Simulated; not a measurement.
Calculated with an electronic-structure code (gas phase, PBE0-D4/def2-TZVP geometries, no zero-point term in ΔE). CBS: MP2 limit from def2 TZ/QZ plus the TZ coupled-cluster correction, frozen cores. Functionals use def2-TZVPP. For Se outer-core shells are correlated without core-valence functions, which leaves a few kJ/mol of doubt a bond. Scalar relativity is left out up to krypton. One conformer a species, not always the lowest.

`PBSP` + `C#CC=[Se]` → `C#CBP` + `PSC=[Se]`  (redistribution)

`PBSP`:

Z-matrix (Å, degrees):
```
P
B 1 1.895
H 1 1.416 2 97.9
H 1 1.416 2 100.9 3 99.0
S 2 1.776 1 120.1 3 -135.0
H 2 1.193 1 119.3 3 51.5
P 5 2.133 2 101.9 1 -171.6
H 7 1.421 5 95.7 2 -138.2
H 7 1.421 5 96.3 2 129.0
```

`C#CC=[Se]`:

```xyz
6

C     1.372    0.431    0.641
C     0.333    0.127    0.110
C    -0.865   -0.213   -0.527
Se   -2.120   -1.231    0.178
H     2.285    0.690    1.124
H    -1.005    0.196   -1.526
```

`C#CBP`:

Cartesian coordinates in Å:
```
C -0.465 0.833 2.056
C -0.170 0.122 1.123
B 0.182 -0.747 -0.050
P 0.798 0.000 -1.657
H -0.725 1.452 2.884
H 0.210 -1.935 0.067
H -0.033 1.131 -1.813
H 0.203 -0.856 -2.610
```

`PSC=[Se]`:

Z-matrix (Å, degrees):
```
P
S 1 2.128
H 1 1.419 2 96.4
H 1 1.419 2 96.4 3 94.1
C 2 1.716 1 100.5 3 132.9
Se 5 1.760 2 123.5 1 179.9
H 5 1.090 2 114.7 1 -0.1
```

Is it downhill or uphill in electronic energy at CCSD(T)/CBS, and by how much? (Best estimate.)

Computed: Uphill: ΔE = +35.0 kJ/mol.

What do these levels give: B2PLYP, BLYP, PBE0, r2SCANh, HF/def2-TZVPP, MP2/def2-QZVPP? (Estimate.)

Computed: B2PLYP 32.5, BLYP 28.4, PBE0 35.2, r2SCANh 31.6, HF/def2-TZVPP 33.1, MP2/def2-QZVPP 35.1 kJ/mol.

Largest T1 diagnostic among the species: 0.017.

At CCSD(T), def2-SVP lies +20.8 kJ/mol from the extrapolated value and def2-TZVPP +4.4 kJ/mol. Leaving LDA and LC-ωPBE aside and taking each functional with its dispersion term where it has one, the values, not all of them listed here, spread over 7.7 kJ/mol, from BLYP-D4 to PBE-QIDH.

Wall times of runs on species here (6 to 9 atoms): BLYP-D4/def2-TZVPP single point (4 runs), 2.1 to 3.4 s each; LC-wPBE/def2-TZVPP single point (4 runs), 2.4 to 4.5 s each; PBE0-D4/def2-TZVPP single point (4 runs), 2.5 to 6 s each; MP2/def2-QZVPP single point (4 runs), 16 to 34 s each; CCSD(T)/def2-TZVPP single point (4 runs), 44 s to 2.5 min each; PBE0-D4/def2-TZVP vibrational analysis (4 runs), 85 s to 3.3 min each. They ran on 2 threads of Arm Neoverse V1 or Intel Xeon Platinum 8175M. The hosts were shared with other jobs. The program was a development build.
